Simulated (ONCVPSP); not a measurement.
Scattering properties, ONCV potential for As

| Item | Value |
| --- | --- |
| Element | As (Z = 33) |
| Generator | ONCVPSP 4.0.1 |
| Type | optimised norm-conserving Vanderbilt (ONCV) |
| Functional | LDA (Perdew-Wang 92) |
| Relativity | fully relativistic |
| Frozen core | [Ar] |
| Valence charge | 15 |
| Reference configuration | 3d10 4s2 4p3 |
| Partial waves | 4s: rc 1.50 bohr, ncon 3, nbas 6, qcut 4.7 1/bohr, 1 projector; 4p: rc 2.15 bohr, ncon 3, nbas 7, qcut 4.5 1/bohr, 1 projector; 3d: rc 1.20 bohr, ncon 4, nbas 9, qcut 15.8 1/bohr, local |
| Local potential | the d channel |
| Core correction | none |

Open shells are filled in proportion to 2j + 1.

The phase is arctan(r·R′/R) of the radial function R(r), unwrapped; energies in Ha, scanned from -3 to 5 Ha. A pole is an energy at which the radial function vanishes at the test radius. The pseudo phase is shifted by a multiple of π to meet the all-electron one at the reference energy, and phase errors are pseudo minus all-electron; the curves can meet again beyond the range given. Levels narrower than the energy grid can be missing from the lists of poles.

Q: For each channel, where are the poles, and over which energies does the pseudopotential scatter like the atom?

A:

```
channel  radius (bohr)  reference energy (Ha)  poles, all-electron  poles, pseudo  unbroken range about the reference energy with phases within 0.05 rad  phase error 1 Ha above the reference energy (rad)
      s           1.52                  -0.54                 3.33           2.21                                                              below 1.7                                             -0.014
   p3/2           2.19                  -0.19                 1.00           0.96                                                              below 1.9                                             -0.006
   p1/2           2.19                  -0.20                 0.94           0.91                                                              below 1.9                                             -0.005
   d5/2           1.22                  -1.49                -0.92          -0.89                                                            -2.1 to 0.0                                             +0.026
   d3/2           1.22                  -1.52                -0.96          -0.89                                                           -1.9 to -0.2                                             +0.035
```

Note: ghosts flagged at negative energy: s at -447.3 eV, p3/2 at -121.1 eV, p1/2 at -111.7 eV; no localised positive-energy state flagged. A true bound ghost makes a file unfit for plane-wave use. The potential misses its own reference levels by up to 0.4 eV.

Phases in the p3/2 channel:

```csv
E (Ha),all-electron,pseudo
-2.98,1.314,1.313
-2.76,1.298,1.298
-2.54,1.280,1.279
-2.32,1.257,1.256
-2.10,1.229,1.228
-1.88,1.193,1.192
-1.66,1.146,1.144
-1.44,1.079,1.077
-1.22,0.979,0.976
-1.00,0.816,0.812
-0.78,0.521,0.517
-0.56,-0.001,-0.004
-0.34,-0.614,-0.615
-0.12,-1.015,-1.015
0.10,-1.234,-1.235
0.32,-1.365,-1.366
0.54,-1.451,-1.455
0.76,-1.515,-1.520
0.98,-1.567,-1.575
1.20,-1.613,-1.624
1.42,-1.656,-1.673
1.64,-1.700,-1.726
1.86,-1.751,-1.792
2.08,-1.813,-1.885
2.30,-1.897,-2.034
2.52,-2.026,-2.330
2.74,-2.254,-2.979
2.96,-2.707,-3.765
3.18,-3.417,-4.164
3.40,-3.946,-4.349
3.62,-4.211,-4.452
3.84,-4.354,-4.518
4.06,-4.440,-4.564
4.28,-4.499,-4.599
4.50,-4.542,-4.628
4.72,-4.575,-4.652
4.94,-4.601,-4.672
```

The ONCVPSP run behind this needed 5 s on one thread (processor not recorded).
